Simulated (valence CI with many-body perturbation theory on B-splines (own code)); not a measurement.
## Ts13+: calculated level list

Computed by relativistic CI+MBPT: four valence electrons over a frozen Dirac-Fock core [Rn] 5f14, a basis of 9 s, 9 p, 10 d, 8 f, 5 g, 3 h, 1 i functions for each j, with the one-electron correlation potential Σ1, the two-electron term Σ2, the three-electron term Σ3, Breit, model QED; selected CI, second order for the rest (own B-spline code, finite nucleus).

No measured levels were compared; by estimate terms of the open shell hold to 2 to 4 % of their energy, and close levels can change places. Core correlation moves these levels by up to 16000 cm⁻¹, and in measured spectra 5 to 20 % of such shifts remained as error; rates that hang on mixing are uncertain with them. The list stops below the first excitations out of the core. The start configuration was taken from a lighter ion of the sequence.

Levels 1 to 45 of 53, with energies above the lowest level, (6d3/2^4) J=0. "Leading %" is the weight of the configuration and term that name the level; weights of strongly mixed levels are sums over their largest components and can fall short. In the jj column 3d3/2^4 stands for four electrons in 3d with j = 3/2. Lifetimes count E1, E2, E3, M1 and M2 decay at the calculated energies, and are blank where another channel may lead or the interval is too uncertain; long ones can be off by a factor of two.

| No. | Configuration | Term | J | E (eV) | Leading % | Second component | Leading jj | Lifetime |
| --- | --- | --- | --- | --- | --- | --- | --- | --- |
| 1 | 6d4 | 3P | 0 | 0.000 | 59 | 28 % 6d4 5D | 6d3/2^4 (98 %) |  |
| 2 | 6d4 | 5D | 1 | 6.886 | 59 | 40 % 6d4 3P | 6d3/2^3 6d5/2 (98 %) | 229 μs |
| 3 | 6d4 | 3F | 4 | 8.824 | 28 | 24 % 6d4 3H | 6d3/2^3 6d5/2 (98 %) |  |
| 4 | 6d4 | 5D | 2 | 8.920 | 38 | 17 % 6d4 3D | 6d3/2^3 6d5/2 (92 %) | 10.1 ms |
| 5 | 6d4 | 3F | 3 | 9.468 | 29 | 20 % 6d4 5D | 6d3/2^3 6d5/2 (94 %) | 422 ms |
| 6 | 6d4 | 5D | 0 | 15.182 | 66 | 21 % 6d4 1S | 6d3/2^2 6d5/2^2 (97 %) | 83.7 μs |
| 7 | 6d4 | 5D | 2 | 15.227 | 50 | 16 % 6d4 3F | 6d3/2^2 6d5/2^2 (93 %) | 124 μs |
| 8 | 6d4 | 3H | 4 | 15.675 | 40 | 36 % 6d4 5D | 6d3/2^2 6d5/2^2 (97 %) | 223 μs |
| 9 | 6d4 | 5D | 3 | 15.814 | 49 | 32 % 6d4 3G | 6d3/2^2 6d5/2^2 (93 %) | 221 μs |
| 10 | 6d4 | 3H | 5 | 16.563 | 67 | 32 % 6d4 3G | 6d3/2^2 6d5/2^2 (99 %) | 420 μs |
| 11 | 6d4 | 3P | 1 | 16.908 | 42 | 39 % 6d4 3D | 6d3/2^2 6d5/2^2 (95 %) | 213 μs |
| 12 | 6d4 | 1I | 6 | 17.130 | 52 | 48 % 6d4 3H | 6d3/2^2 6d5/2^2 (99 %) | 200 ms |
| 13 | 6d4 | 3F | 3 | 17.559 | 44 | 24 % 6d4 3D | 6d3/2^2 6d5/2^2 (96 %) | 310 μs |
| 14 | 6d4 | 3F | 2 | 17.727 | 31 | 30 % 6d4 3P | 6d3/2^2 6d5/2^2 (96 %) | 678 μs |
| 15 | 6d4 | 3G | 4 | 17.769 | 54 | 38 % 6d4 1G | 6d3/2^2 6d5/2^2 (98 %) | 957 μs |
| 16 | 6d4 | 3F | 2 | 19.557 | 50 | 28 % 6d4 3P | 6d3/2^2 6d5/2^2 (95 %) | 150 μs |
| 17 | 6d4 | 3F | 4 | 20.225 | 64 | 26 % 6d4 1G | 6d3/2^2 6d5/2^2 (95 %) | 509 μs |
| 18 | 6d4 | 1D | 2 | 21.801 | 39 | 31 % 6d4 3P | 6d3/2^2 6d5/2^2 (91 %) | 1.30 ms |
| 19 | 6d4 | 3P | 0 | 23.756 | 59 | 39 % 6d4 1S | 6d3/2^2 6d5/2^2 (76 %) | 265 μs |
| 20 | 6d4 | 5D | 4 | 24.059 | 36 | 23 % 6d4 3H | 6d3/2 6d5/2^3 (94 %) | 94.9 μs |
| 21 | 6d4 | 3F | 3 | 24.123 | 42 | 29 % 6d4 5D | 6d3/2 6d5/2^3 (96 %) | 83.9 μs |
| 22 | 6d4 | 3D | 1 | 24.796 | 52 | 27 % 6d4 3P | 6d3/2 6d5/2^3 (96 %) | 67.2 μs |
| 23 | 6d4 | 3G | 5 | 25.103 | 67 | 32 % 6d4 3H | 6d3/2 6d5/2^3 (99 %) | 171 μs |
| 24 | 6d4 | 3H | 6 | 25.326 | 52 | 48 % 6d4 1I | 6d3/2 6d5/2^3 (99 %) | 198 μs |
| 25 | 6d4 | 3F | 2 | 25.973 | 47 | 36 % 6d4 3P | 6d3/2 6d5/2^3 (93 %) | 104 μs |
| 26 | 6d4 | 3D | 3 | 26.390 | 35 | 34 % 6d4 1F | 6d3/2 6d5/2^3 (97 %) | 141 μs |
| 27 | 6d4 | 1S | 0 | 27.691 | 78 | 16 % 6d4 3P | 6d3/2 6d5/2^3 (73 %) | 187 μs |
| 28 | 6d4 | 3P | 1 | 28.189 | 88 | 7 % 6d4 3D | 6d3/2 6d5/2^3 (97 %) | 111 μs |
| 29 | 6d4 | 3F | 3 | 28.314 | 65 | 29 % 6d4 1F | 6d3/2 6d5/2^3 (98 %) | 161 μs |
| 30 | 6d4 | 1G | 4 | 28.572 | 65 | 23 % 6d4 3F | 6d3/2 6d5/2^3 (96 %) | 133 μs |
| 31 | 6d4 | 1D | 2 | 28.954 | 60 | 27 % 6d4 3P | 6d3/2 6d5/2^3 (86 %) | 146 μs |
| 32 | 6d3.7s | 5F | 1 | 31.170 | 55 | 34 % 6d3.7s 3D | 6d3/2^3 7s (93 %) | 28.9 μs |
| 33 | 6d3.7s | 5F | 2 | 32.019 | 29 | 26 % 6d3.7s 3D | 6d3/2^3 7s (93 %) | 13.3 μs |
| 34 | 6d4 | 3F | 4 | 33.721 | 46 | 22 % 6d4 1G | 6d5/2^4 (96 %) | 62.6 μs |
| 35 | 6d4 | 1D | 2 | 34.919 | 34 | 24 % 6d4 3D | 6d5/2^4 (91 %) | 61.9 μs |
| 36 | 6d3.7s | 5F | 3 | 38.291 | 73 | 12 % 6d3.7s 3D | 6d3/2^2 6d5/2 7s (96 %) | 15.2 μs |
| 37 | 6d4 | 3P | 0 | 38.527 | 49 | 47 % 6d4 1S | 6d5/2^4 (89 %) | 46.7 μs |
| 38 | 6d3.7s | 5F | 2 | 38.547 | 51 | 20 % 6d3.7s 5P | 6d3/2^2 6d5/2 7s (94 %) | 15.4 μs |
| 39 | 6d3.7s | 5P | 1 | 39.271 | 51 | 32 % 6d3.7s 3P | 6d3/2^2 6d5/2 7s (97 %) | 15.9 μs |
| 40 | 6d3.7s | 3G | 4 | 39.776 | 40 | 35 % 6d3.7s 5F | 6d3/2^2 6d5/2 7s (94 %) | 15.6 μs |
| 41 | 6d3.7s | 3G | 5 | 40.221 | 43 | 25 % 6d3.7s 3H | 6d3/2^2 6d5/2 7s (96 %) | 11.5 μs |
| 42 | 6d3.7s | 3F | 2 | 40.308 | 55 | 22 % 6d3.7s 5P | 6d3/2^2 6d5/2 7s (97 %) | 7.75 μs |
| 43 | 6d3.7s | 3G | 3 | 40.999 | 53 | 34 % 6d3.7s 3F | 6d3/2^2 6d5/2 7s (96 %) | 11.0 μs |
| 44 | 6d3.7s | 3H | 4 | 41.167 | 43 | 33 % 6d3.7s 1G | 6d3/2^2 6d5/2 7s (97 %) | 10.4 μs |
| 45 | 6d3.7s | 1P | 1 | 41.174 | 35 | 31 % 6d3.7s 3P | 6d3/2^2 6d5/2 7s (91 %) | 8.38 μs |

The ionisation energy to 6d3 4F_3/2 of the next ion comes out as 229.55 eV. All 53 levels together are meant to be complete up to 48.749 eV.

Time and hardware: the run behind this took 4.7 min (wall time) on one thread of Arm Neoverse V2. The host was shared with other jobs.
